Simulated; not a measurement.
Polarisabilities and homonuclear dispersion coefficients (atomic units). Level of theory: non-relativistic Kohn-Sham, LDA (Slater exchange, Perdew-Wang correlation), spin-polarised, spherical densities, point nucleus; open shells are filled with parallel spins first (a radial shooting solver on a logarithmic mesh with Libxc functionals). Response by self-consistent Sternheimer equations with the Hartree and adiabatic LDA kernel. For heavy and open-shell atoms this level of theory can miss by tens of per cent. "Uncoupled" leaves out the induced potential. Quadrupole and octupole values are given only where no p, d or f shell is open. The Sternheimer factor gamma scales a distant field gradient at the nucleus by 1 - gamma.

[
 {"species": "Ca", "configuration": "[Ar] 4s2", "alpha1 (bohr^3)": "148.6", "alpha1, uncoupled": "277.5", "alpha2 (bohr^5)": "3307", "alpha3 (bohr^7)": "72690", "C6": "1991", "C8": "221800", "Sternheimer gamma": "4.09", "recommended alpha1": "160.8 +/- 4"},
 {"species": "Sc+", "configuration": "[Ar] 3d1 4s1", "alpha1 (bohr^3)": "53.89", "alpha1, uncoupled": "72.17", "alpha2 (bohr^5)": "-", "alpha3 (bohr^7)": "-", "C6": "353.2", "C8": "-", "Sternheimer gamma": "-", "recommended alpha1": "-"},
 {"species": "Ti2+", "configuration": "[Ar] 3d2", "alpha1 (bohr^3)": "5.152", "alpha1, uncoupled": "6.453", "alpha2 (bohr^5)": "-", "alpha3 (bohr^7)": "-", "C6": "15.46", "C8": "-", "Sternheimer gamma": "-", "recommended alpha1": "-"},
 {"species": "V3+", "configuration": "[Ar] 3d2", "alpha1 (bohr^3)": "2.280", "alpha1, uncoupled": "3.073", "alpha2 (bohr^5)": "-", "alpha3 (bohr^7)": "-", "C6": "5.864", "C8": "-", "Sternheimer gamma": "-", "recommended alpha1": "-"},
 {"species": "Cr4+", "configuration": "[Ar] 3d2", "alpha1 (bohr^3)": "1.367", "alpha1, uncoupled": "1.909", "alpha2 (bohr^5)": "-", "alpha3 (bohr^7)": "-", "C6": "2.953", "C8": "-", "Sternheimer gamma": "-", "recommended alpha1": "-"},
 {"species": "Mn5+", "configuration": "[Ar] 3d2", "alpha1 (bohr^3)": "0.9301", "alpha1, uncoupled": "1.323", "alpha2 (bohr^5)": "-", "alpha3 (bohr^7)": "-", "C6": "1.694", "C8": "-", "Sternheimer gamma": "-", "recommended alpha1": "-"},
 {"species": "Fe6+", "configuration": "[Ar] 3d2", "alpha1 (bohr^3)": "0.6767", "alpha1, uncoupled": "0.9728", "alpha2 (bohr^5)": "-", "alpha3 (bohr^7)": "-", "C6": "1.050", "C8": "-", "Sternheimer gamma": "-", "recommended alpha1": "-"},
 {"species": "Co7+", "configuration": "[Ar] 3d2", "alpha1 (bohr^3)": "0.5138", "alpha1, uncoupled": "0.7433", "alpha2 (bohr^5)": "-", "alpha3 (bohr^7)": "-", "C6": "0.6868", "C8": "-", "Sternheimer gamma": "-", "recommended alpha1": "-"},
 {"species": "Ni8+", "configuration": "[Ar] 3d2", "alpha1 (bohr^3)": "0.4019", "alpha1, uncoupled": "0.5837", "alpha2 (bohr^5)": "-", "alpha3 (bohr^7)": "-", "C6": "0.4675", "C8": "-", "Sternheimer gamma": "-", "recommended alpha1": "-"}
]

Recommended values: Schwerdtfeger and Nagle, table of static dipole polarisabilities (2023 update), measured or computed.

Run times: 9 timed runs behind this took 0.59 to 0.68 s of wall time each (median 0.61 s), on one thread (processor not recorded).
